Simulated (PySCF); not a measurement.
Compound: C₈H₈F₂.
Atom-mapped SMILES: `[F:1][CH:2]([F:3])[C:4]1=[CH:5][CH:6]=[CH:7][C:8]12[CH2:9][CH2:10]2` (hydrogens: H11 on C2; H12 on C5; H13 on C6; H14 on C7; H15, H16 on C9; H17, H18 on C10)

Method used: PySCF, PBE0-D3(BJ)/def2-SVP geometry optimisation, gas phase.

Give the optimised bond lengths and angles.

| bond | length (Å) | order |
| --- | --- | --- |
| F1–C2, C2–F3 | 1.362 | single |
| C2–C4 | 1.482 | single |
| C4=C5 | 1.358 | double |
| C5–C6 | 1.454 | single |
| C6=C7 | 1.356 | double |
| C7–C8 | 1.471 | single |
| C8–C9, C8–C10 | 1.528 | single |
| C9–C10 | 1.475 | single |
| C4–C8 | 1.478 | single |
| C2–H11 | 1.103 | single |
| C5–H12 | 1.092 | single |
| C6–H13 | 1.090 | single |
| C7–H14 | 1.091 | single |
| C9–H15, C10–H17 | 1.091 | single |
| C9–H16, C10–H18 | 1.092 | single |

Bonds in one row agree within 0.01 Å and their mean is given. Orders are formal, as drawn. A selection of angles:
| angle | degrees |
| --- | --- |
| F1–C2–F3 | 105.9 |
| F1–C2–C4 | 111.6 |
| F1–C2–H11 | 107.9 |
| C4–C2–H11 | 111.7 |
| C2–C4–C5 | 125.4 |
| C2–C4–C8 | 126.6 |
| C5–C4–C8 | 108.0 |
| C4–C5–C6 | 109.5 |
| C4–C5–H12 | 125.4 |
| C6–C5–H12 | 125.1 |
| C5–C6–C7 | 108.6 |
| C5–C6–H13 | 125.0 |
| C7–C6–H13 | 126.4 |
| C6–C7–C8 | 108.9 |
| C6–C7–H14 | 127.3 |
| C8–C7–H14 | 123.8 |
| C7–C8–C9 | 121.4 |
| C9–C8–C10 | 57.7 |
| C4–C8–C7 | 105.0 |
| C4–C8–C9 | 122.9 |
| C8–C9–C10 | 61.1 |
| C8–C9–H15 | 115.5 |
| C8–C9–H16 | 115.8 |
| C10–C9–H15 | 118.8 |
| C10–C9–H16 | 119.0 |
| H15–C9–H16 | 115.4 |

Torsions: F1–C2–C4–C5 119° (anticlinal); C2–C4–C5–C6 -179° (antiperiplanar); C4–C5–C6–C7 0° (synperiplanar); C5–C6–C7–C8 0° (synperiplanar); C6–C7–C8–C9 -145° (anticlinal); C7–C8–C9–C10 -110° (anticlinal); C2–C4–C8–C7 179° (antiperiplanar); C7–C8–C10–C9 109° (anticlinal). The mirror-image conformer, all signs reversed, is as good.

The 3-membered ring C8–C9–C10 has internal angles of 57.7° to 61.2°. Of the pairs four or more bonds apart, F3···H15 is among the closest relative to their van der Waals radii: 2.40 Å, 90 % of the sum of Bondi's values. The 5-membered ring C4–C5–C6–C7–C8 has internal angles of 105.0° to 109.5°; it is planar, 0.00 Å rms from its mean plane, widest ring torsion 0°. The C–C distances run from 1.356 Å (C6=C7, drawn double) to 1.529 Å (C8–C9, drawn single), a spread of 0.173 Å.

Point group: near Cs, missed by 0.08 Å at most; the miss may be what the optimiser left on a soft mode. No PBE0-D3(BJ)/def2-SVP frequencies stand behind this structure, so it isn't proved a minimum. One conformer, not necessarily the lowest.

The PBE0-D3(BJ)/def2-SVP geometry optimisation behind this (18 atoms in its input) needed 2.9 min of wall time on one thread of Arm Neoverse N1, with a peak memory of 0.81 GiB. The host was shared, so the time is rough.
